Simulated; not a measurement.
Born–Oppenheimer molecular dynamics of C$_{2}$H$_{8}$O$_{2}$Si (13 atoms, charge 0, multiplicity 1). It starts from a relaxed structure.

The calculation used UKS PBE/STO-3G.

```yaml
ensemble: NVE (velocity Verlet)
time_step: 1 fs
steps_asked: 205
starting_velocities_drawn_for: 300 K
seed: 661946
```

Frames 2 fs apart, positions in Å, forces in eV/Å.

Velocities at 20.0 fs (Å/ps):

```
O 1.60 -1.19 0.47
C -0.76 -1.89 2.14
O -1.66 -0.10 1.23
C -3.98 0.51 3.68
Si 1.19 -0.56 -2.09
H 28.65 15.25 -5.08
H -2.62 4.63 -11.51
H 6.26 16.99 -7.10
H 3.31 7.90 -12.16
H -9.26 14.64 1.52
H -2.79 -0.54 -5.90
H 2.78 10.29 10.23
H -2.21 -16.67 -8.08
```

```xyz
13
Properties=species:S:1:pos:R:3:forces:R:3 time_fs=20.0 energy_less_start_eV=0.258 T=129
O 0.295 0.897 1.842 3.35 1.05 0.25
C 0.959 0.176 0.728 -0.45 -0.21 0.72
O 0.814 -1.297 0.817 -0.76 0.38 -1.45
C 0.311 0.617 -0.636 0.43 0.01 0.03
Si -1.232 -0.359 -1.135 0.16 -0.61 -0.35
H -0.577 0.457 1.848 -3.11 -1.40 -0.12
H 2.048 0.459 0.835 -0.12 0.30 -0.27
H 1.060 -1.481 1.778 0.56 -0.08 1.34
H 0.127 1.709 -0.543 -0.09 -0.19 -0.19
H 1.074 0.475 -1.417 0.09 0.09 -0.33
H -1.797 0.270 -2.323 -0.09 0.11 0.15
H -2.247 -0.406 -0.079 0.21 0.02 -0.13
H -0.857 -1.725 -1.566 -0.18 0.52 0.36
13
Properties=species:S:1:pos:R:3:forces:R:3 time_fs=22.0 energy_less_start_eV=0.198 T=166
O 0.303 0.896 1.843 2.39 0.59 0.42
C 0.957 0.172 0.733 -0.44 0.20 0.07
O 0.810 -1.296 0.817 -0.47 0.30 -0.58
C 0.304 0.618 -0.629 0.46 0.31 -0.30
Si -1.230 -0.360 -1.139 -0.08 -0.77 -0.35
H -0.587 0.457 1.835 -2.26 -0.91 -0.09
H 2.041 0.474 0.808 -0.02 0.19 -0.11
H 1.083 -1.450 1.790 0.37 -0.20 0.72
H 0.132 1.720 -0.570 -0.22 -0.39 0.09
H 1.058 0.505 -1.420 0.22 -0.16 -0.30
H -1.804 0.270 -2.331 -0.01 0.03 0.29
H -2.237 -0.386 -0.062 0.31 -0.04 -0.33
H -0.865 -1.746 -1.574 -0.24 0.85 0.48
13
Properties=species:S:1:pos:R:3:forces:R:3 time_fs=24.0 energy_less_start_eV=0.208 T=162
O 0.316 0.896 1.846 -1.91 -1.24 0.65
C 0.953 0.169 0.739 -0.30 0.55 -0.70
O 0.805 -1.295 0.817 0.23 0.03 1.39
C 0.298 0.621 -0.622 0.73 0.06 -0.96
Si -1.228 -0.363 -1.144 -0.18 -0.27 -0.19
H -0.677 0.425 1.820 1.89 1.07 0.03
H 2.033 0.496 0.776 0.00 0.03 0.07
H 1.120 -1.425 1.827 -0.23 -0.16 -1.06
H 0.128 1.716 -0.593 -0.35 -0.14 0.34
H 1.050 0.529 -1.434 0.04 -0.30 0.09
H -1.811 0.272 -2.328 0.01 0.01 0.27
H -2.216 -0.367 -0.058 0.16 -0.10 -0.26
H -0.882 -1.736 -1.565 -0.10 0.46 0.34
13
Properties=species:S:1:pos:R:3:forces:R:3 time_fs=26.0 energy_less_start_eV=0.305 T=99
O 0.325 0.894 1.850 -2.79 -1.47 0.69
C 0.949 0.167 0.742 -0.10 0.85 -1.17
O 0.800 -1.294 0.819 0.49 0.06 1.71
C 0.294 0.623 -0.619 0.78 -0.34 -1.39
Si -1.225 -0.366 -1.149 -0.13 0.61 0.09
H -0.704 0.430 1.806 2.66 1.37 0.15
H 2.025 0.519 0.747 -0.04 -0.16 0.24
H 1.148 -1.408 1.828 -0.38 -0.28 -1.26
H 0.111 1.708 -0.604 -0.38 0.19 0.46
H 1.044 0.541 -1.445 -0.07 -0.33 0.37
H -1.818 0.275 -2.316 -0.03 0.06 0.09
H -2.188 -0.351 -0.062 -0.14 -0.14 0.01
H -0.903 -1.710 -1.543 0.14 -0.43 0.04
13
Properties=species:S:1:pos:R:3:forces:R:3 time_fs=28.0 energy_less_start_eV=0.147 T=199
O 0.327 0.888 1.855 -0.36 -0.40 0.63
C 0.944 0.168 0.741 0.02 0.96 -1.20
O 0.796 -1.293 0.826 0.04 0.34 0.16
C 0.293 0.624 -0.620 0.36 -0.35 -1.23
Si -1.224 -0.368 -1.154 -0.04 1.12 0.35
H -0.636 0.484 1.797 0.17 0.28 0.12
H 2.015 0.536 0.727 -0.02 -0.29 0.33
H 1.164 -1.401 1.784 0.14 -0.51 0.28
H 0.080 1.705 -0.598 -0.23 0.11 0.40
H 1.036 0.542 -1.444 0.12 -0.22 0.24
H -1.827 0.280 -2.300 -0.09 0.11 -0.13
H -2.166 -0.341 -0.067 -0.37 -0.14 0.24
H -0.918 -1.699 -1.520 0.28 -1.01 -0.20
13
Properties=species:S:1:pos:R:3:forces:R:3 time_fs=30.0 energy_less_start_eV=0.277 T=123
O 0.330 0.882 1.862 3.92 1.17 0.69
C 0.939 0.172 0.737 -0.02 0.79 -0.79
O 0.792 -1.291 0.833 -0.46 0.53 -1.16
C 0.293 0.624 -0.625 -0.26 -0.07 -0.69
Si -1.222 -0.368 -1.159 -0.04 0.60 0.45
H -0.570 0.547 1.791 -4.12 -1.31 -0.17
H 2.005 0.542 0.719 0.11 -0.30 0.33
H 1.185 -1.414 1.751 0.64 -0.54 1.42
H 0.040 1.706 -0.576 0.05 -0.25 0.20
H 1.033 0.534 -1.433 0.40 -0.03 -0.10
H -1.838 0.289 -2.289 -0.08 0.08 -0.22
H -2.158 -0.336 -0.063 -0.33 -0.12 0.20
H -0.924 -1.725 -1.503 0.18 -0.54 -0.16
13
Properties=species:S:1:pos:R:3:forces:R:3 time_fs=32.0 energy_less_start_eV=0.071 T=250
O 0.340 0.877 1.871 0.40 0.16 0.46
C 0.934 0.179 0.730 -0.05 0.30 -0.33
O 0.788 -1.288 0.837 0.07 0.13 -0.03
C 0.293 0.624 -0.632 -0.42 -0.03 -0.33
Si -1.220 -0.368 -1.163 -0.24 -0.36 0.46
H -0.635 0.569 1.781 -0.58 -0.10 0.03
H 2.000 0.537 0.723 0.24 -0.19 0.25
H 1.228 -1.446 1.765 0.02 -0.06 -0.03
H 0.002 1.699 -0.547 0.29 -0.33 -0.07
H 1.044 0.526 -1.426 0.35 0.22 -0.19
H -1.853 0.300 -2.287 0.02 -0.05 -0.13
H -2.162 -0.336 -0.051 -0.07 -0.10 -0.07
H -0.923 -1.770 -1.492 -0.03 0.42 -0.01
13
Properties=species:S:1:pos:R:3:forces:R:3 time_fs=34.0 energy_less_start_eV=0.246 T=140
O 0.351 0.874 1.880 -2.91 -0.47 0.15
C 0.929 0.186 0.723 0.14 -0.21 0.18
O 0.783 -1.284 0.841 0.58 -0.31 0.87
C 0.291 0.624 -0.641 0.01 -0.35 -0.32
Si -1.218 -0.369 -1.166 -0.53 -0.90 0.42
H -0.727 0.584 1.771 2.73 0.71 0.29
H 2.003 0.525 0.737 0.15 -0.09 0.12
H 1.272 -1.480 1.778 -0.62 0.45 -1.25
H -0.025 1.679 -0.521 0.34 0.04 -0.27
H 1.068 0.525 -1.425 -0.08 0.41 0.05
H -1.866 0.310 -2.288 0.15 -0.19 0.03
H -2.168 -0.340 -0.043 0.16 -0.06 -0.31
H -0.923 -1.800 -1.482 -0.13 0.97 0.04
13
Properties=species:S:1:pos:R:3:forces:R:3 time_fs=36.0 energy_less_start_eV=0.223 T=154
O 0.356 0.869 1.891 -2.67 -0.22 -0.05
C 0.924 0.193 0.715 0.46 -0.61 0.75
O 0.780 -1.281 0.847 0.22 -0.27 0.13
C 0.289 0.622 -0.650 0.41 -0.54 -0.21
Si -1.218 -0.370 -1.169 -0.68 -0.76 0.38
H -0.723 0.625 1.772 2.52 0.51 0.27
H 2.011 0.509 0.756 -0.11 -0.02 -0.05
H 1.294 -1.498 1.748 -0.38 0.54 -0.73
H -0.039 1.661 -0.505 0.27 0.43 -0.37
H 1.090 0.540 -1.423 -0.38 0.44 0.16
H -1.874 0.312 -2.290 0.21 -0.25 0.09
H -2.169 -0.346 -0.045 0.21 -0.02 -0.31
H -0.927 -1.795 -1.470 -0.08 0.77 -0.06
13
Properties=species:S:1:pos:R:3:forces:R:3 time_fs=38.0 energy_less_start_eV=0.143 T=202
O 0.355 0.864 1.901 1.29 0.54 0.03
C 0.921 0.198 0.711 0.59 -0.86 1.24
O 0.778 -1.279 0.854 -0.86 0.21 -1.65
C 0.288 0.619 -0.660 0.30 -0.13 0.27
Si -1.218 -0.373 -1.171 -0.60 -0.06 0.34
H -0.631 0.684 1.783 -1.38 -0.32 -0.18
H 2.016 0.492 0.772 -0.24 0.06 -0.21
H 1.304 -1.496 1.694 0.63 0.20 0.95
H -0.043 1.659 -0.503 0.23 0.35 -0.40
H 1.098 0.571 -1.415 -0.25 0.28 -0.07
H -1.874 0.305 -2.288 0.16 -0.20 0.00
H -2.163 -0.352 -0.058 0.04 0.02 -0.06
H -0.935 -1.762 -1.462 0.09 -0.07 -0.26
13
Properties=species:S:1:pos:R:3:forces:R:3 time_fs=40.0 energy_less_start_eV=0.282 T=116
O 0.358 0.860 1.911 3.90 0.81 0.15
C 0.919 0.201 0.710 0.35 -0.89 1.31
O 0.773 -1.276 0.856 -0.96 0.24 -1.72
C 0.288 0.616 -0.669 0.00 0.58 0.81
Si -1.219 -0.375 -1.173 -0.35 0.59 0.30
H -0.592 0.731 1.786 -3.93 -0.63 -0.55
H 2.012 0.478 0.781 -0.07 0.17 -0.27
H 1.335 -1.486 1.671 0.71 0.10 1.04
H -0.037 1.669 -0.516 0.19 -0.05 -0.34
H 1.097 0.613 -1.411 0.06 0.00 -0.38
H -1.868 0.291 -2.286 0.03 -0.05 -0.19
H -2.154 -0.358 -0.074 -0.20 0.05 0.26
H -0.938 -1.733 -1.463 0.27 -0.91 -0.42
13
Properties=species:S:1:pos:R:3:forces:R:3 time_fs=42.0 energy_less_start_eV=0.147 T=200
O 0.368 0.858 1.921 -1.00 0.36 -0.37
C 0.919 0.200 0.713 0.00 -0.75 0.77
O 0.766 -1.273 0.855 0.31 -0.26 0.00
C 0.289 0.615 -0.676 0.13 0.98 0.85
Si -1.220 -0.377 -1.174 -0.06 0.38 0.17
H -0.680 0.757 1.772 0.97 -0.06 0.08
H 2.005 0.470 0.779 0.20 0.24 -0.23
H 1.389 -1.472 1.683 -0.51 0.30 -0.54
H -0.025 1.677 -0.542 0.03 -0.22 -0.14
H 1.097 0.654 -1.420 0.05 -0.31 -0.31
H -1.861 0.275 -2.291 -0.07 0.07 -0.31
H -2.154 -0.363 -0.081 -0.28 0.04 0.36
H -0.932 -1.735 -1.479 0.24 -0.78 -0.33
```

Of the whole run (205 fs, mean temperature of the second half 146 K): The conserved energy stayed within 2 meV per atom of its start (net change 0.6 meV per atom), so the integration is sound. The temperature averaged 0.49 of the 300 K drawn at the start: a run that starts near a minimum puts about half its kinetic energy into the potential. A run of 0.2 ps of so small a system gives no equilibrium averages. Limits of this set-up: minimal basis.

The run took 11 min on 1 thread of Intel(R) Xeon(R) Platinum 8375C CPU @ 2.90GHz (Ice Lake), on a shared host, peak memory 0.21 GiB.
